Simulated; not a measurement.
Values are calculated unless marked as measured or tabulated.
Mg V, 8 electrons, occupied as [He] 2p6 (not the ground configuration). Level of theory: Dirac Kohn-Sham, PBE, spin-unpolarised, spherical densities, point nucleus (a radial shooting solver on a logarithmic mesh with Libxc functionals).

Normalised radial functions P(r) = r R(r) (large component), r in bohr:

r,1s1/2,2p1/2
0.004173,0.3231,0.0011
0.00561,0.4264,0.0020
0.007604,0.5636,0.0035
0.01022,0.7334,0.0061
0.01385,0.9504,0.0109
0.01863,1.2054,0.0189
0.02525,1.5075,0.0331
0.03394,1.8248,0.0566
0.046,2.1401,0.0964
0.06185,2.3823,0.1586
0.08382,2.4900,0.2568
0.1127,2.3869,0.3954
0.1527,2.0337,0.5858
0.2053,1.4966,0.8071
0.2783,0.8897,1.0350
0.3741,0.4119,1.1948
0.5071,0.1302,1.2174
0.6817,0.0266,1.0591
0.9239,0.0028,0.7475
1.242,0.0001,0.4120
1.684,0.0000,0.1579
2.263,0.0000,0.0391

1s1/2: eigenvalue -1354.4 eV, 0 radial nodes, <r> = 0.130 bohr, 90 % of the charge inside 0.233 bohr. 2p1/2: eigenvalue -126.90 eV, 0 radial nodes, <r> = 0.612 bohr, 90 % of the charge inside 1.02 bohr.

Cost: the run behind this took 0.04 s on one thread (processor not recorded).
